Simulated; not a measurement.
Values are calculated unless marked as measured or tabulated.
The fermium ion Fm82+, 18 electrons, occupied as [Ar].

Code: a radial shooting solver on a logarithmic mesh with Libxc functionals. Model: Dirac Kohn-Sham, BLYP, spin-unpolarised, spherical densities, finite nucleus; Fermi nuclear charge, rms radius 5.89 fm (estimated from 0.836 A^(1/3) + 0.57 fm).

Energy parts (eV):
part                       energy
total                  -710607.60
kinetic                 971147.67
electron-nucleus      -1735527.95
Hartree                  61350.35
exchange-correlation     -7577.67

Orbitals (lengths in bohr, moments of r in powers of bohr; r(max) is where P^2 peaks; r(90%) holds 90 % of the orbital's charge):
| orbital | occ. | eigenvalue (eV) | r(max) | r(90%) | <r^4> |
|---|---|---|---|---|---|
| 1s1/2 | 2 | -149807.1 | 0.006921 | 0.0225 | 1.241e-07 |
| 2s1/2 | 2 | -34879.41 | 0.04240 | 0.0782 | 0.00001550 |
| 2p1/2 | 2 | -34093.73 | 0.02941 | 0.0671 | 8.551e-06 |
| 2p3/2 | 4 | -28160.92 | 0.03932 | 0.0817 | 0.00001852 |
| 3s1/2 | 2 | -13680.59 | 0.1168 | 0.181 | 0.0004520 |
| 3p1/2 | 2 | -13379.33 | 0.1070 | 0.172 | 0.0003648 |
| 3p3/2 | 4 | -11786.53 | 0.1246 | 0.195 | 0.0006063 |
| 3d3/2 | 0 | -11405.54 | 0.09378 | 0.170 | 0.0003435 |
| 3d5/2 | 0 | -11078.20 | 0.09830 | 0.176 | 0.0003952 |
| 4s1/2 | 0 | -7157.009 | 0.2368 | 0.335 | 0.005482 |

The highest occupied level is 3p3/2 at -11786.5 eV. For comparison, the ionisation energy in NIST's Atomic Spectra Database is 11850 eV (theoretical). In exact Kohn-Sham theory the highest level is minus the ionisation energy, but local and semilocal functionals leave it too shallow, through self-interaction and a potential that decays too fast; potentials with the right tail come closer. The electron density at the nucleus is 1.209e+07 e/bohr^3. Summed over all electrons, <r^2> = 0.1674 bohr^2, which gives a Langevin (diamagnetic) susceptibility term of -0.133 x 10^-6 cm^3/mol.

Timing: the calculation behind this took 0.05 s (wall time) on one thread (processor not recorded).
